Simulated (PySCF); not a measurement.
## Whose spectrum? (photoacid generator ion pair)

All values: TDA wB97X-D/def2-SVP, gas phase, PySCF SCF with an in-house response code, fitting set def2-universal-JFIT up to Ne and JKFIT beyond, grid level 1 (kernel 0), vertical, one conformer each, geometries GFN2-xTB; core orbitals frozen in the response, virtual orbitals above 1.5 Eh left out. The lowest 6 singlets were sought, and the brightest is taken among them. The runs took 5 to 40 CPU minutes each on shared server CPUs.

One system has its HOMO at -8.82 eV, its LUMO at 0.20 eV and these singlet states:

| state | eV | f |
| --- | --- | --- |
| S1 | 5.38 | 0.025 |
| S2 | 5.47 | 0.007 |
| S3 | 5.52 | 0.011 |
| S4 | 5.55 | 0.008 |
| S5 | 5.78 | 0.012 |
| S6 | 5.85 | 0.109 |

(1) Which is it?
A. O=S(=O)([C-](S(=O)(=O)C(F)(F)F)S(=O)(=O)C(F)(F)F)C(F)(F)F.c1ccc([S+](c2ccccc2)c2ccccc2)cc1 (C22H15F9O6S4)
B. O=S(=O)([O-])C(F)(F)C(F)(F)C(F)(F)C(F)(F)C(F)(F)C(F)(F)C(F)(F)C(F)(F)F.c1ccc([S+](c2ccccc2)c2ccccc2)cc1 (C26H15F17O3S2)
C. O=S(=O)([O-])C(F)(F)F.c1ccc([S+](c2ccccc2)c2ccccc2)cc1 (C19H15F3O3S2)
D. F[B-](F)(F)F.c1ccc([S+](c2ccccc2)c2ccccc2)cc1 (C18H15BF4S)
E. c1ccc([B-](c2ccccc2)(c2ccccc2)c2ccccc2)cc1.c1ccc([S+](c2ccccc2)c2ccccc2)cc1 (C42H35BS)

(2) How do the candidates compare?

Results:

(1) C.

(2) 
```csv
system,HOMO / eV,LUMO / eV,S1 / eV,f(S1),brightest state sought / eV
F[B-](F)(F)F.c1ccc([S+](c2ccccc2)c2ccccc2)cc1,-9.52,-0.01,5.49,0.005,5.87
O=S(=O)([C-](S(=O)(=O)C(F)(F)F)S(=O)(=O)C(F)(F)F)C(F)(F)F.c1ccc([S+](c2ccccc2)c2ccccc2)cc1,-9.49,-0.29,5.47,0.018,6.15
O=S(=O)([O-])C(F)(F)C(F)(F)C(F)(F)C(F)(F)C(F)(F)C(F)(F)C(F)(F)C(F)(F)F.c1ccc([S+](c2ccccc2)c2ccccc2)cc1,-9.11,-0.07,5.48,0.006,5.69
O=S(=O)([O-])C(F)(F)F.c1ccc([S+](c2ccccc2)c2ccccc2)cc1,-8.82,0.20,5.38,0.025,5.85
c1ccc([B-](c2ccccc2)(c2ccccc2)c2ccccc2)cc1.c1ccc([S+](c2ccccc2)c2ccccc2)cc1,-7.12,-0.22,4.27,0.002,4.32
```

Hardware for the timed run behind this: 8 threads of Arm Neoverse V1. The host was shared with other jobs.
